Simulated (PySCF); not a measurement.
A PySCF script (with the pyscf-properties extension) for the NMR shieldings of SMILES [C@H]1(C(C=O)=O)C=COC[Se]1, C$_{6}$H$_{6}$O$_{3}$Se, on a GFN2-xTB geometry:

```python
import basis_set_exchange as bse
import numpy as np
from pyscf import gto, dft
from pyscf.prop import nmr

atoms = """
O     3.148517    0.890559   -0.041166
C     2.611278    0.089140    0.674212
C     1.224847   -0.467140    0.434234
O     0.706211   -1.237880    1.218427
C     0.548546    0.109806   -0.771985
C    -0.601892   -0.610986   -1.359966
C    -1.871635   -0.535173   -0.965475
O    -2.394468    0.219383    0.031971
C    -1.533987    0.716144    0.987969
Se   -0.026921    1.758595    0.217705
H     3.097632   -0.340055    1.567209
H     1.276774    0.430574   -1.518548
H    -0.370380   -1.238139   -2.206654
H    -2.657096   -1.064817   -1.485207
H    -1.058619   -0.089990    1.567972
H    -2.106405    1.378923    1.637891
"""
names = dict.fromkeys(["O", "C", "Se", "H"], "pcSseg-1")
basis = {el: gto.basis.parse(bse.get_basis(n, elements=[el], fmt="nwchem")) for el, n in names.items()}
mol = gto.M(atom=atoms, basis=basis, charge=0, verbose=0)
mf = dft.RKS(mol, xc="PBE0")
mf.grids.level = 2
mf.grids.alignment = dft.numint.BLKSIZE   # the property module wants whole blocks of grid points
mf.conv_tol = 1e-9
mf.kernel()

calc = nmr.RKS(mf)   # GIAO
C = mf.mo_coeff
Co = C[:, mf.mo_occ > 0]
resp = mf.gen_response(singlet=True, hermi=2)
def vind(x):   # induced exchange potential for any number of trial vectors
    d = np.einsum("pi,xij,qj->xpq", C, 2 * x.reshape(-1, C.shape[1], Co.shape[1]), Co, optimize=True)
    return np.einsum("xpq,pi,qj->xij", resp(d - d.transpose(0, 2, 1)), C, Co, optimize=True).ravel()
mo1, _ = nmr.rhf.solve_mo1(calc, with_cphf=vind)
sigma = calc.kernel(mo1)
for i, s in enumerate(sigma):   # ppm
    w = np.linalg.eigvalsh((s + s.T) / 2)
    print("%2d %-2s iso %8.1f  s11 %8.1f  s22 %8.1f  s33 %8.1f" % (i, mol.atom_pure_symbol(i), w.mean(), *w))
```

**Question.** What does it print?

**Answer.** 
```
 0 O  iso   -363.5  s11  -1002.4  s22   -461.8  s33    373.7
 1 C  iso    -14.5  s11   -101.3  s22    -20.1  s33     78.0
 2 C  iso      9.0  s11    -88.7  s22     23.6  s33     92.1
 3 O  iso   -172.9  s11   -601.0  s22   -294.6  s33    376.9
 4 C  iso    145.0  s11    124.4  s22    148.7  s33    161.8
 5 C  iso     86.9  s11     -0.9  s22     93.3  s33    168.3
 6 C  iso     31.0  s11    -79.0  s22     55.8  s33    116.1
 7 O  iso    198.9  s11     70.4  s22    172.2  s33    354.2
 8 C  iso    112.0  s11     79.7  s22    106.8  s33    149.6
 9 Se iso   1669.2  s11   1206.7  s22   1669.0  s33   2131.7
10 H  iso     21.9  s11     20.4  s22     21.0  s33     24.2
11 H  iso     26.8  s11     20.8  s22     25.1  s33     34.4
12 H  iso     26.7  s11     22.8  s22     26.4  s33     30.8
13 H  iso     24.8  s11     21.3  s22     25.4  s33     27.6
14 H  iso     26.7  s11     22.0  s22     25.5  s33     32.5
15 H  iso     26.2  s11     20.5  s22     25.5  s33     32.4
```

These numbers come from an equivalent density-fitted implementation of the same equations, which agrees with the script to about 0.01 ppm for H and up to a few tenths of a ppm for heavy atoms, so last digits may differ.

Relativistic effects, spin–orbit coupling among them, are left out; they matter for Se and for the light atoms bonded to it.

Size and cost of the density-fitted run: 224 basis functions, 70 s wall time on 1 thread of an Arm Neoverse V2, shared host; peak memory 1.1 GiB.
